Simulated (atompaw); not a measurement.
# Logarithmic derivatives: ytterbium, PAW (atompaw)

atompaw 4.2.0.5 input, output lines left out:

```
Yb 70
LDA-PW scalarrelativistic loggrid 2001 logderivrange -6 5 276
6 6 5 4 0 0
6 1 0
5 2 1
4 3 13
0 0 0
c
c
c
c
v
v
c
c
c
v
v
c
c
v
v
3
2.30 2.20 2.10 1.70
n
n
y
2.75
n
y
0.75
n
custom polynom vanderbiltortho sinc
bessel
1.55
2.30
2.30
2.30
2.30
2.30
1.40
1.40
```

The phase is arctan(r·u′/u) with u = r·R(r), unwrapped; energies in Ry, scanned from -6 to 5 Ry. A pole is an energy at which the radial function vanishes at the test radius. The pseudo phase is shifted by a multiple of π to meet the all-electron one at the reference energy, and phase errors are pseudo minus all-electron; the curves can meet again beyond the range given. Levels narrower than the energy grid can be missing from the lists of poles.

**Question.** For each channel, where are the poles, and over which energies does the pseudopotential scatter like the atom?

**Answer.**

| channel | radius (bohr) | reference energy (Ry) | poles, all-electron | poles, pseudo | unbroken range about the reference energy with phases within 0.05 rad | phase error 1 Ry above the reference energy (rad) |
| --- | --- | --- | --- | --- | --- | --- |
| s | 2.30 | -0.35 | -4.19 | -4.19, 4.91 | the whole range | -0.004 |
| p | 2.30 | -0.10 | -1.83 | -1.83 | the whole range | +0.000 |
| d | 2.30 | -0.15 | 1.48 | 1.48 | the whole range | +0.000 |
| f | 2.30 | -0.72 | -0.67 | -0.67 | the whole range | +0.000 |

Phases in the s channel:

```json
{"E (Ry)": "-6.00", "all-electron": "1.340", "pseudo": "1.339"}
{"E (Ry)": "-5.76", "all-electron": "1.326", "pseudo": "1.326"}
{"E (Ry)": "-5.52", "all-electron": "1.308", "pseudo": "1.307"}
{"E (Ry)": "-5.28", "all-electron": "1.280", "pseudo": "1.280"}
{"E (Ry)": "-5.04", "all-electron": "1.231", "pseudo": "1.230"}
{"E (Ry)": "-4.80", "all-electron": "1.109", "pseudo": "1.108"}
{"E (Ry)": "-4.56", "all-electron": "0.274", "pseudo": "0.273"}
{"E (Ry)": "-4.32", "all-electron": "-1.439", "pseudo": "-1.439"}
{"E (Ry)": "-4.08", "all-electron": "-1.630", "pseudo": "-1.630"}
{"E (Ry)": "-3.84", "all-electron": "-1.695", "pseudo": "-1.695"}
{"E (Ry)": "-3.60", "all-electron": "-1.731", "pseudo": "-1.731"}
{"E (Ry)": "-3.36", "all-electron": "-1.756", "pseudo": "-1.757"}
{"E (Ry)": "-3.12", "all-electron": "-1.777", "pseudo": "-1.778"}
{"E (Ry)": "-2.88", "all-electron": "-1.796", "pseudo": "-1.796"}
{"E (Ry)": "-2.64", "all-electron": "-1.815", "pseudo": "-1.815"}
{"E (Ry)": "-2.40", "all-electron": "-1.833", "pseudo": "-1.834"}
{"E (Ry)": "-2.16", "all-electron": "-1.853", "pseudo": "-1.854"}
{"E (Ry)": "-1.92", "all-electron": "-1.875", "pseudo": "-1.876"}
{"E (Ry)": "-1.68", "all-electron": "-1.901", "pseudo": "-1.901"}
{"E (Ry)": "-1.44", "all-electron": "-1.929", "pseudo": "-1.930"}
{"E (Ry)": "-1.20", "all-electron": "-1.964", "pseudo": "-1.964"}
{"E (Ry)": "-0.96", "all-electron": "-2.006", "pseudo": "-2.006"}
{"E (Ry)": "-0.72", "all-electron": "-2.058", "pseudo": "-2.059"}
{"E (Ry)": "-0.48", "all-electron": "-2.126", "pseudo": "-2.127"}
{"E (Ry)": "-0.24", "all-electron": "-2.217", "pseudo": "-2.217"}
{"E (Ry)": "0.00", "all-electron": "-2.343", "pseudo": "-2.343"}
{"E (Ry)": "0.24", "all-electron": "-2.523", "pseudo": "-2.524"}
{"E (Ry)": "0.48", "all-electron": "-2.780", "pseudo": "-2.782"}
{"E (Ry)": "0.72", "all-electron": "-3.119", "pseudo": "-3.124"}
{"E (Ry)": "0.96", "all-electron": "-3.486", "pseudo": "-3.494"}
{"E (Ry)": "1.20", "all-electron": "-3.799", "pseudo": "-3.808"}
{"E (Ry)": "1.44", "all-electron": "-4.027", "pseudo": "-4.036"}
{"E (Ry)": "1.68", "all-electron": "-4.185", "pseudo": "-4.194"}
{"E (Ry)": "1.92", "all-electron": "-4.297", "pseudo": "-4.306"}
{"E (Ry)": "2.16", "all-electron": "-4.379", "pseudo": "-4.387"}
{"E (Ry)": "2.40", "all-electron": "-4.440", "pseudo": "-4.449"}
{"E (Ry)": "2.64", "all-electron": "-4.489", "pseudo": "-4.497"}
{"E (Ry)": "2.88", "all-electron": "-4.527", "pseudo": "-4.536"}
{"E (Ry)": "3.12", "all-electron": "-4.559", "pseudo": "-4.569"}
{"E (Ry)": "3.36", "all-electron": "-4.586", "pseudo": "-4.596"}
{"E (Ry)": "3.60", "all-electron": "-4.609", "pseudo": "-4.619"}
{"E (Ry)": "3.84", "all-electron": "-4.629", "pseudo": "-4.640"}
{"E (Ry)": "4.08", "all-electron": "-4.647", "pseudo": "-4.659"}
{"E (Ry)": "4.32", "all-electron": "-4.662", "pseudo": "-4.676"}
{"E (Ry)": "4.56", "all-electron": "-4.677", "pseudo": "-4.691"}
{"E (Ry)": "4.80", "all-electron": "-4.690", "pseudo": "-4.706"}
```

Run time: the atompaw run behind this needed 64 s on one thread (processor not recorded).
